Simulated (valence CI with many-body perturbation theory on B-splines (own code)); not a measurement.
Values are calculated unless marked as measured or tabulated.
Run record, Fm⁶¹⁺

The program does CI of the valence electrons with many-body perturbation theory for a frozen closed Dirac-Fock core.

Command, and the settings that its task file holds:

```sh
python run_cv.py task.json out
```

```
atom Fm  Z=100  mass_number=257  rms_radius_fm=5.8852
core [Kr]
valence 4s3
avg = 1
basis = S
breit = 1
cap = 10000
capref = 1200
cscale = 1
de = 0.0
dress = 0
eps = 2e-08
extrap = 1
h = 0.27
hh = 1
l2 = 3
lcore = 6
maxit = 60
n2 = 5
natural = 1
nlev = 21
nno = [3, 3, 3, 3, 1]
nroot = 26
nsp = [3, 3, 2, 2, 0]
pt2 = 1
qed = 1
rpa = 1
s1 = 1
s2 = 1
s3 = 1
screen = 1
tol = 2e-05
whole = 1
```

Task: What became of the run, and why?

Result: It gave no result: a shell was given more electrons than it holds. The program said: "a valence shell holds more than 4l+2 electrons".
